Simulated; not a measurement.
The numbers below are computed, except where a source is named.
All-electron atom: the berkelium ion Bk23+ in [Xe] 4f14 5d6. Code: a radial shooting solver on a logarithmic mesh with Libxc functionals. Model: scalar-relativistic Kohn-Sham, BLYP, spin-polarised, spherical densities, finite nucleus; open shells are filled with parallel spins first (spin-orbit coupling, left out, can overturn this in heavy ions); Fermi nuclear charge, rms radius 5.82 fm (estimated from 0.836 A^(1/3) + 0.57 fm).

Radial electron density D(r) = 4 pi r^2 rho(r):

```
   r/bohr * D(r) (the largest magnitude, 193, reaches the edge; | marks zero)
0.0005925 |   *
0.0006734 |    *
0.0007715 |     *
0.0008769 |      *
 0.001005 |       *
 0.001151 |         *
 0.001308 |           *
 0.001499 |            *
 0.001703 |              *
 0.001952 |                 *
 0.002236 |                   *
 0.002541 |                      *
 0.002911 |                         *
 0.003309 |                            *
 0.003791 |                               *
 0.004343 |                                 *
 0.004936 |                                    *
 0.005656 |                                      *
 0.006428 |                                       *
 0.007364 |                                        *
 0.008437 |                                        *
 0.009589 |                                       *
  0.01099 |                                     *
  0.01249 |                                    *
  0.01431 |                                   *
  0.01639 |                                   *
  0.01863 |                                   *
  0.02134 |                                      *
  0.02426 |                                          *
  0.02779 |                                               *
  0.03184 |                                                   *
  0.03618 |                                                      *
  0.04146 |                                                      *
   0.0475 |                                                   *
  0.05398 |                                                *
  0.06185 |                                            *
  0.07029 |                                           *
  0.08053 |                                             *
  0.09226 |                                                 *
   0.1049 |                                                    *
   0.1201 |                                                    *
   0.1365 |                                              *
   0.1564 |                                       *
   0.1792 |                                 *
   0.2037 |                                 *
   0.2334 |                                    *
   0.2652 |                                      *
   0.3039 |                                    *
   0.3482 |                             *
   0.3957 |                     *
   0.4533 |               *
   0.5152 |            *
   0.5903 |          *
   0.6763 |        *
   0.7686 |      *
   0.8806 |   *
    1.001 | *
    1.147 |*
    1.314 *
    1.493 *
    1.711 *
    1.944 *
    2.228 *
```

D(r) has 4 maxima, at r = 0.00766, 0.0392, 0.110, 0.270 bohr, and minima at 0.0159, 0.0692, 0.194 bohr, inside which lie 1.83, 10.76, 30.26 electrons.

Cost: the run behind this needed 0.3 s of wall time on one thread (processor not recorded).
